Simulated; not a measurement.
Problem. Species: the mendelevium ion Md+. Configuration: [Rn] 5f13 7s1. Method: scalar-relativistic Kohn-Sham, r2SCAN, spin-polarised, spherical densities, finite nucleus; open shells are filled with parallel spins first (spin-orbit coupling, left out, can overturn this in heavy ions); meta-GGA in the generalised Kohn-Sham scheme; Fermi nuclear charge, rms radius 5.89 fm (estimated from 0.836 A^(1/3) + 0.57 fm); computed with a radial shooting solver on a logarithmic mesh with Libxc functionals. Some entries of the table are withheld. Estimate them.

| orbital | occ. | eigenvalue (eV) | r(max) (bohr) |
|---|---|---|---|
| 1s up | 1 | -146370.9 | 0.006774 |
| 1s down | 1 | -146370.9 | 0.006774 |
| 2s up | 1 | -28445.41 | 0.04153 |
| 2s down | 1 | -28445.40 | 0.04153 |
| 2p up | 3 | -22753.87 | 0.03659 |
| 2p down | 3 | -22753.86 | 0.03659 |
| 3s up | 1 | -7409.789 | 0.1184 |
| 3s down | 1 | -7409.574 | 0.1184 |
| 3p up | 3 | -5858.574 | 0.1236 |
| 3p down | 3 | -5858.342 | 0.1236 |
| 3d up | 5 | -4699.664 | 0.1017 |
| 3d down | 5 | -4699.485 | 0.1017 |
| 4s up | 1 | -1998.301 | 0.2626 |
| 4s down | 1 | -1998.195 | 0.2626 |
| 4p up | 3 | -1492.355 | 0.2852 |
| 4p down | 3 | -1492.289 | 0.2852 |
| 4d up | 5 | -1048.452 | 0.2877 |
| 4d down | 5 | -1048.366 | 0.2877 |
| 4f up | 7 | -603.1582 | 0.2462 |
| 4f down | 7 | -602.9768 | 0.2462 |
| 5s up | 1 | -466.0830 | 0.5346 |
| 5s down | 1 | -465.5270 | 0.5345 |
| 5p up | 3 | -304.5501 | 0.5989 |
| 5p down | 3 | -303.7907 | 0.5987 |
| 5d up | 5 | (1) | 0.6661 |
| 5d down | 5 | (2) | 0.6657 |
| 6s up | 1 | -70.3165 | 1.121 |
| 6s down | 1 | -69.6738 | 1.123 |
| 6p up | 3 | -33.2577 | 1.373 |
| 6p down | 3 | -32.7957 | 1.375 |
| 5f up | 7 | (3) | 0.8024 |
| 5f down | 6 | (4) | 0.8025 |
| 7s up | 1 | -10.1281 | 3.037 |

Solution. 
(1) 5d up eigenvalue (eV): -151.6618
(2) 5d down eigenvalue (eV): -150.7691
(3) 5f up eigenvalue (eV): -12.7845
(4) 5f down eigenvalue (eV): -11.9389

Time and hardware: the run behind this needed 0.32 s on one thread (processor not recorded).
